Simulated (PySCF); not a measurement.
B(F)3(NH3) (BF₃H₃N), SMILES B(F)(F)F.N (of its parts, which are bonded in the computed structure), neutral, multiplicity 1.

Geometry optimised at PBE0-D3(BJ)/def2-SVP. The isomer is the one that the SMILES or the coordinates give; other isomers of the formula were not compared.

Two levels are set side by side: TDA-PBE/def2-SVPD (PySCF) and TDA-ωB97X/def2-SVPD (PySCF). Vertical, same geometry. The lowest singlet is HOMO→LUMO 100 % with PBE and HOMO−1→LUMO 94 % with the other functional; states are paired by order. Differences are taken from unrounded values.

| quantity | TDA-ωB97X |
|---|---|
| lowest singlet excitation (eV) | 9.67 |
| lowest triplet excitation (TDA) (eV) | 9.38 |
| first bright state (f over 0.05) (eV) | 9.67 |
| its oscillator strength | 0.11 |

Task: What does TDA-PBE give, and how far is it from TDA-ωB97X? (An estimate is asked for; the answer gives what the named calculation found.)

Result: 
| quantity | TDA-PBE | TDA-PBE minus TDA-ωB97X |
|---|---|---|
| lowest singlet excitation (eV) | 7.05 | -2.62 |
| lowest triplet excitation (TDA) (eV) | 7.03 | -2.35 |
| first bright state (f over 0.05) (eV) | 7.59 | -2.08 |
| its oscillator strength | 0.09 | -0.02 |

Functionals without exact exchange tend to place singlet excitations lower, as here. Differences between two approximate levels are no errors against the true value.

Rough cost on one machine, each run with all the roots and properties that it gave: TDA-ωB97X against TDA-PBE about 4 times.
